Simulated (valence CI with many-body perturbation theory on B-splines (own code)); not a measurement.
**Cm31+ in brief**

Computed by configuration interaction combined with many-body perturbation theory (CI+MBPT): five valence electrons over a frozen Dirac-Fock core [Kr] 4d10 4f14, radial functions for each j: 9 s, 9 p, 8 d, 6 f, 3 g, 1 h, with the one-electron correlation potential Σ1 (screened to all orders), the two-electron term Σ2, the three-electron term Σ3, Breit, model QED; selected single and double excitations, second order for the rest (own B-spline code, finite nucleus).

The last digits are not significant, and no measured levels were compared; by estimate large intervals hold to a few tenths of a per cent, small ones and those within an open d or f shell to about a per cent. The list stops below the first excitations out of the core.

Levels are named by their leading jj configuration (3d3/2^4 stands for four electrons in 3d with j = 3/2), which in mixed levels can hold well under half, so a name can repeat and another be missing.

Rates and lifetimes use the calculated energies. Strong lines usually hold to 10 to 20 %, long lifetimes can be off by a factor of two.

Task: What is the ground level?

Result: (5s^2 5p1/2^2 5p3/2) J=3/2, composition 48 % 5s²5p³ ²P° + 27 % 5s²5p³ ²D° + 25 % 5s²5p³ ⁴S°, g = 1.353.

Task: Where does the other parity begin?

Result: At (5s^2 5p1/2^2 5d3/2) J=3/2, 941280 cm⁻¹.

Task: How well does LS coupling describe the low levels?

Result: Among the lowest 10 levels the leading LS term, summed over configurations, holds 61 % on average. For single configurations the figures are 60 % in LS and 97 % in jj coupling. Terms mix most in the J = 5/2 level at 1106600 cm⁻¹, where the leading one holds 33 %.

Task: Among levels below 1595200 cm⁻¹, which E1 lines absorb most strongly from the ground level?

Result: to (5s 5p1/2^2 5p3/2^2) J=3/2 at 7.116 nm, f = 0.493; to (5s^2 5p1/2^2 5d5/2) J=5/2 at 9.037 nm, f = 0.468; to (5s 5p1/2^2 5p3/2^2) J=5/2 at 7.571 nm, f = 0.237.

Task: Name the longest-lived excited levels whose lifetime is computed, and their main decay.

Result: (5s^2 5p1/2 5p3/2^2) J=5/2 at 738670 cm⁻¹ lives 473 ns, mostly by M1 to (5s^2 5p1/2^2 5p3/2) J=3/2; (5s^2 5p1/2 5p3/2^2) J=1/2 at 775540 cm⁻¹ lives 214 ns, mostly by M1 to (5s^2 5p1/2^2 5p3/2) J=3/2; (5s^2 5p1/2 5p3/2^2) J=3/2 at 710100 cm⁻¹ lives 151 ns, mostly by M1 to (5s^2 5p1/2^2 5p3/2) J=3/2.

Task: What is the ionisation energy?

Result: 1011.2 eV; NIST lists 1030 ± 50 eV (theoretical).

Task: What are the static dipole polarisabilities of the lowest levels?

Result: (5s^2 5p1/2^2 5p3/2) J=3/2 0.113 (tensor 0.0039) bohr³, of which the core gives 0.0219.

Timing: the run behind this needed 2.4 min of wall time on one thread of Arm Neoverse V2. The host was shared with other jobs.
